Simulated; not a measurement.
Results of a calculation; reference values are marked as such.
Species: Ir II. Configuration: [Xe] 4f14 5d7 6s1. Code: a radial shooting solver on a logarithmic mesh with Libxc functionals. Model: Dirac Kohn-Sham, PBE, spin-unpolarised, spherical densities, point nucleus; open shells are shared between the two j in proportion to 2j + 1.

Normalised radial functions P(r) = r R(r) (large component), r in bohr:

r          4f7/2    6s1/2
0.001949  0.0000   0.0397
0.002663  0.0000   0.0481
0.003638  0.0000   0.0566
0.00497   0.0000   0.0640
0.00679   0.0000   0.0681
0.009276  0.0001   0.0654
0.01267   0.0002   0.0516
0.01731   0.0008   0.0228
0.02365   0.0024  -0.0212
0.03231   0.0070  -0.0713
0.04415   0.0197  -0.1043
0.06031   0.0521  -0.0866
0.08239   0.1267  -0.0002
0.1126    0.2784   0.1139
0.1538    0.5387   0.1443
0.2101    0.8931   0.0085
0.287     1.2354  -0.1839
0.3921    1.3920  -0.1731
0.54      1.2501   0.1109
0.7377    0.8942   0.3365
1.008     0.5022   0.1925
1.377     0.2135  -0.2463
1.881     0.0653  -0.6208
2.57      0.0133  -0.6848
3.51      0.0016  -0.4765
4.796     0.0001  -0.2135
6.552     0.0000  -0.0556
8.951     0.0000  -0.0072
12.23     0.0000  -0.0004

4f7/2: eigenvalue -68.924 eV, 0 radial nodes, <r> = 0.539 bohr, 90 % of the charge inside 0.875 bohr. 6s1/2: eigenvalue -13.569 eV, 5 radial nodes at r = 0.0206, 0.0824, 0.213, 0.485, 1.17 bohr, <r> = 2.70 bohr, 90 % of the charge inside 3.96 bohr.

The calculation behind this took 0.21 s on one thread (processor not recorded).
